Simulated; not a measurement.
Results of a calculation; reference values are marked as such.
Rf6+, configuration [Rn] 5f12 (the NIST ground configuration).

Code: a radial shooting solver on a logarithmic mesh with Libxc functionals. Model: scalar-relativistic Kohn-Sham, PBE, spin-polarised, spherical densities, finite nucleus; open shells are filled with parallel spins first (spin-orbit coupling, left out, can overturn this in heavy ions); Fermi nuclear charge, rms radius 5.95 fm (estimated from 0.836 A^(1/3) + 0.57 fm).

Energy parts (eV):
| part | energy |
|---|---|
| total | -1046348.05 |
| kinetic | 1308732.21 |
| electron-nucleus | -2712733.07 |
| Hartree | 373697.17 |
| exchange-correlation | -16044.36 |

Orbitals (lengths in bohr, moments of r in powers of bohr; <r^-3> diverges for s and p1/2; r(90%) holds 90 % of the orbital's charge):
| orbital | occ. | eigenvalue (eV) | <r> | r(90%) | <r^-3> |
|---|---|---|---|---|---|
| 1s up | 1 | -157727.1 | 0.01124 | 0.0211 | - |
| 1s down | 1 | -157727.1 | 0.01124 | 0.0211 | - |
| 2s up | 1 | -31061.56 | 0.04712 | 0.0742 | - |
| 2s down | 1 | -31061.54 | 0.04712 | 0.0742 | - |
| 2p up | 3 | -24494.46 | 0.04576 | 0.0752 | 81660 |
| 2p down | 3 | -24494.44 | 0.04576 | 0.0752 | 81660 |
| 3s up | 1 | -8201.325 | 0.1222 | 0.180 | - |
| 3s down | 1 | -8200.940 | 0.1222 | 0.180 | - |
| 3p up | 3 | -6426.553 | 0.1295 | 0.194 | 20810 |
| 3p down | 3 | -6426.133 | 0.1295 | 0.194 | 20810 |
| 3d up | 5 | -5172.554 | 0.1187 | 0.183 | 2028 |
| 3d down | 5 | -5172.218 | 0.1187 | 0.183 | 2028 |
| 4s up | 1 | -2294.995 | 0.2615 | 0.374 | - |
| 4s down | 1 | -2294.751 | 0.2615 | 0.374 | - |
| 4p up | 3 | -1718.398 | 0.2875 | 0.414 | 5832 |
| 4p down | 3 | -1718.200 | 0.2875 | 0.414 | 5832 |
| 4d up | 5 | -1240.406 | 0.2969 | 0.437 | 530.0 |
| 4d down | 5 | -1240.181 | 0.2968 | 0.437 | 529.9 |
| 4f up | 7 | -769.9003 | 0.2850 | 0.435 | 123.4 |
| 4f down | 7 | -769.5347 | 0.2849 | 0.435 | 123.4 |
| 5s up | 1 | -606.1508 | 0.5249 | 0.739 | - |
| 5s down | 1 | -605.0677 | 0.5246 | 0.738 | - |
| 5p up | 3 | -418.6757 | 0.5986 | 0.848 | 1563 |
| 5p down | 3 | -417.3290 | 0.5982 | 0.848 | 1566 |
| 5d up | 5 | -251.0205 | 0.6838 | 0.989 | 121.8 |
| 5d down | 5 | -249.5380 | 0.6836 | 0.989 | 122.1 |
| 5f up | 7 | -96.3983 | 0.8823 | 1.35 | 17.97 |
| 5f down | 5 | -94.9870 | 0.8852 | 1.36 | 17.91 |
| 6s up | 1 | -153.2477 | 1.106 | 1.56 | - |
| 6s down | 1 | -152.1350 | 1.109 | 1.56 | - |
| 6p up | 3 | -105.1743 | 1.348 | 1.91 | 292.0 |
| 6p down | 3 | -104.4157 | 1.353 | 1.92 | 288.4 |

The highest occupied level is 5f down at -94.987 eV. For comparison, the ionisation energy in NIST's Atomic Spectra Database is 102 eV (theoretical). In exact Kohn-Sham theory the highest level is minus the ionisation energy, but local and semilocal functionals leave it too shallow, through self-interaction and a potential that decays too fast; potentials with the right tail come closer. Spin moment in Bohr magnetons: 2. The density falls to 0.001 e/bohr^3 at r = 2.83 bohr.

The run behind this took 0.33 s (wall time) on one thread (processor not recorded).
